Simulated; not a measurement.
Am21+, 74 electrons, occupied as [Xe] 4f14 5d6. Calculated with a radial shooting solver on a logarithmic mesh with Libxc functionals: scalar-relativistic Kohn-Sham, BLYP, spin-polarised, spherical densities, finite nucleus; open shells are filled with parallel spins first (spin-orbit coupling, left out, can overturn this in heavy ions); Fermi nuclear charge, rms radius 5.9048 fm.

Normalised radial functions P(r) = r R(r), r in bohr:

r	5s up	5s down	5d up
0.001535	0.2197	0.2208	0.0001
0.001759	0.2356	0.2368	0.0002
0.002015	0.2515	0.2527	0.0002
0.00229	0.2661	0.2674	0.0003
0.002624	0.2808	0.2822	0.0005
0.002982	0.2934	0.2948	0.0006
0.003417	0.3047	0.3062	0.0009
0.003914	0.3131	0.3146	0.0013
0.004449	0.3173	0.3189	0.0018
0.005097	0.3168	0.3184	0.0026
0.005839	0.3099	0.3115	0.0037
0.006637	0.2962	0.2977	0.0051
0.007604	0.2727	0.2740	0.0072
0.008711	0.2384	0.2396	0.0102
0.009901	0.1953	0.1963	0.0140
0.01134	0.1373	0.1379	0.0197
0.013	0.0665	0.0668	0.0275
0.01477	-0.0108	-0.0108	0.0373
0.01692	-0.1020	-0.1025	0.0514
0.01939	-0.1983	-0.1993	0.0701
0.02204	-0.2879	-0.2894	0.0930
0.02525	-0.3737	-0.3756	0.1242
0.02892	-0.4391	-0.4413	0.1635
0.03287	-0.4710	-0.4733	0.2086
0.03766	-0.4617	-0.4640	0.2654
0.0428	-0.4034	-0.4053	0.3262
0.04904	-0.2838	-0.2852	0.3958
0.05618	-0.1084	-0.1089	0.4656
0.06386	0.0943	0.0949	0.5240
0.07316	0.3224	0.3240	0.5675
0.08382	0.5232	0.5258	0.5783
0.09526	0.6439	0.6471	0.5454
0.1091	0.6560	0.6591	0.4522
0.125	0.5196	0.5219	0.2928
0.1421	0.2573	0.2582	0.0859
0.1628	-0.1223	-0.1234	-0.1758
0.1865	-0.5226	-0.5256	-0.4451
0.212	-0.8187	-0.8229	-0.6612
0.2429	-0.9451	-0.9494	-0.7981
0.2783	-0.8103	-0.8132	-0.7926
0.3163	-0.4449	-0.4454	-0.6341
0.3624	0.1219	0.1249	-0.3108
0.4151	0.7379	0.7438	0.1267
0.4718	1.2248	1.2315	0.5736
0.5406	1.5290	1.5333	0.9983
0.6144	1.5708	1.5707	1.2765
0.7039	1.3847	1.3806	1.3912
0.8064	1.0537	1.0481	1.3132
0.9166	0.7127	0.7080	1.1025
1.05	0.4052	0.4027	0.8053
1.203	0.1952	0.1944	0.5120
1.367	0.0832	0.0832	0.2915
1.567	0.0276	0.0278	0.1367
1.795	0.0073	0.0074	0.0533
2.04	0.0017	0.0017	0.0180
2.337	0.0003	0.0003	0.0045

5s up: eigenvalue -795.97 eV, 4 radial nodes at r = 0.0145, 0.0603, 0.156, 0.353 bohr, <r> = 0.609 bohr, 90 % of the charge inside 0.853 bohr. 5s down: eigenvalue -791.02 eV, 4 radial nodes at r = 0.0145, 0.0603, 0.156, 0.352 bohr, <r> = 0.607 bohr, 90 % of the charge inside 0.851 bohr. 5d up: eigenvalue -535.72 eV, 2 radial nodes at r = 0.149, 0.400 bohr, <r> = 0.743 bohr, 90 % of the charge inside 1.06 bohr.

Time and hardware: the run behind this took 0.37 s (wall time) on one thread (processor not recorded).
